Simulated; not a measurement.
Species: Yb4+. Configuration: [Kr] 4d10 4f12 5s1 5p6 5f1 (not the ground configuration).

Method: scalar-relativistic Kohn-Sham, LDA (Slater exchange, Perdew-Wang correlation), spin-polarised, spherical densities, point nucleus; open shells are filled with parallel spins first (spin-orbit coupling, left out, can overturn this in heavy ions); computed with a radial shooting solver on a logarithmic mesh with Libxc functionals.

Energy parts (eV):
| part | energy |
|---|---|
| total | -382170.65 |
| kinetic | 416445.63 |
| electron-nucleus | -936797.89 |
| Hartree | 145846.12 |
| exchange-correlation | -7664.50 |

Orbitals (lengths in bohr, moments of r in powers of bohr; r(90%) holds 90 % of the orbital's charge):
orbital,occ.,eigenvalue (eV),<r^4>,r(90%),<r>
1s up,1,-61258.31,7.568e-07,0.0357,0.01967
1s down,1,-61258.16,7.568e-07,0.0357,0.01967
2s up,1,-10435.43,0.0001163,0.129,0.08338
2s down,1,-10435.29,0.0001163,0.129,0.08338
2p up,3,-9208.327,0.00008929,0.121,0.07417
2p down,3,-9208.200,0.00008928,0.121,0.07417
3s up,1,-2404.726,0.004360,0.318,0.2170
3s down,1,-2403.586,0.004356,0.318,0.2169
3p up,3,-2034.893,0.004626,0.324,0.2164
3p down,3,-2033.756,0.004621,0.324,0.2164
3d up,5,-1583.701,0.003605,0.305,0.1962
3d down,5,-1582.797,0.003599,0.305,0.1961
4s up,1,-527.1166,0.1046,0.700,0.4873
4s down,1,-524.9530,0.1046,0.700,0.4873
4p up,3,-405.3875,0.1384,0.752,0.5171
4p down,3,-403.2449,0.1384,0.752,0.5171
4d up,5,-245.1019,0.2094,0.836,0.5566
4d down,5,-242.9569,0.2094,0.836,0.5566
5s up,1,-113.3042,3.127,1.64,1.145
5s down,0,-111.4440,3.174,1.64,1.149
5p up,3,-82.4222,5.533,1.89,1.310
5p down,3,-80.7842,5.636,1.90,1.316
4f up,7,-68.2980,0.8172,1.15,0.6853
4f down,5,-66.1311,0.8387,1.15,0.6877
5d up,0,-45.2478,18.66,2.58,1.739
5d down,0,-43.9549,18.88,2.58,1.747
6s up,0,-38.8526,73.98,3.61,2.562
6s down,0,-37.5976,74.45,3.62,2.561
6p up,0,-30.8190,135.2,4.20,2.979
6p down,0,-29.5278,139.9,4.24,2.995
5f up,1,-19.7380,221.3,4.81,3.267
5f down,0,-18.6073,243.8,4.94,3.325
6f up,0,-11.4084,2352,8.59,5.962
6f down,0,-11.0165,2685,8.87,6.172

The highest occupied level is 5f up at -19.738 eV. The configuration is held as typed, so some empty levels lie below it. Spin moment in Bohr magnetons: 4. The density falls to 0.001 e/bohr^3 at r = 4.15 bohr.

Timing: the calculation behind this needed 0.31 s of wall time on one thread (processor not recorded).
